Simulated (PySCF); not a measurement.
# Distorted geometries of [Er(HCN)2]3+

[Er(HCN)2]3+ (singlet in the valence; each metal's 4f electrons, 11 of them, lie in its core potential, out of spins and levels). PySCF 2.14.0, RKS r2SCAN, Er lcecp-1-SVP with ECP57, N def2-SVP, C def2-SVP, H def2-SVP; non-relativistic Hamiltonian with scalar-relativistic core potentials where named; density fitting; no spin-orbit coupling. Relaxed geometry:

```xyz
7

Er    0.6315   -1.3423    0.0000
N     0.0852   -0.1811    1.8354
C    -0.1878    0.3992    2.8073
H    -0.4464    0.9488    3.7350
N     0.0852   -0.1811   -1.8354
C    -0.1878    0.3992   -2.8073
H    -0.4464    0.9488   -3.7350
```

Q: Order these distorted geometries by energy above the relaxed one, lowest first.
A.
```xyz
7

Er    0.7206   -1.2524    0.1621
N     0.0549   -0.3855    2.0688
C    -0.1972    0.1458    2.7657
H    -0.3575    1.0565    3.5694
N    -0.1071   -0.0746   -1.8220
C    -0.1538    0.4886   -2.7943
H    -0.4263    1.0131   -3.9497
```
B.
```xyz
7

Er    0.6207   -1.3635    0.0724
N     0.0396   -0.2024    1.8173
C    -0.1872    0.4251    2.8109
H    -0.3887    0.8900    3.7123
N     0.0929   -0.1497   -1.8457
C    -0.1785    0.4218   -2.8182
H    -0.4653    0.9702   -3.7491
```
C.
```xyz
7

Er    0.6534   -1.4183    0.0401
N    -0.0235   -0.2176    1.8055
C    -0.0422    0.5414    2.6932
H    -0.4428    0.9582    3.8342
N     0.0728   -0.0957   -1.7897
C    -0.2853    0.4237   -2.9187
H    -0.3988    0.7997   -3.6645
```

A: B (0.25 eV), C (3.60 eV), A (8.22 eV).

Q: Which forces (eV/Å) act in the one that lies 8.22 eV up?

A: 
```
Er   -0.38   0.09  -2.12
N    19.47 -42.01 -54.86
C   -19.80  45.37  57.36
H     0.02  -2.70  -1.68
N     1.53  -3.40   6.26
C    -1.86   4.03  -8.40
H     1.02  -1.38   3.44
```
Forces carry noise of the integration grid, about 0.01 to 0.03 eV/Å.

No frequency check is given that shows the relaxed geometry to be a minimum. An lcecp potential fixes the number of 4f electrons, so in runs with it no electron can move into or out of that shell.

Cost: 4 timed runs behind this (inputs of 7 atoms) took 9.7 s to 2.9 min of wall time each, on 2 threads of Intel Xeon Platinum 8259CL (Skylake/Cascade Lake). The hosts were shared, so the times are rough.
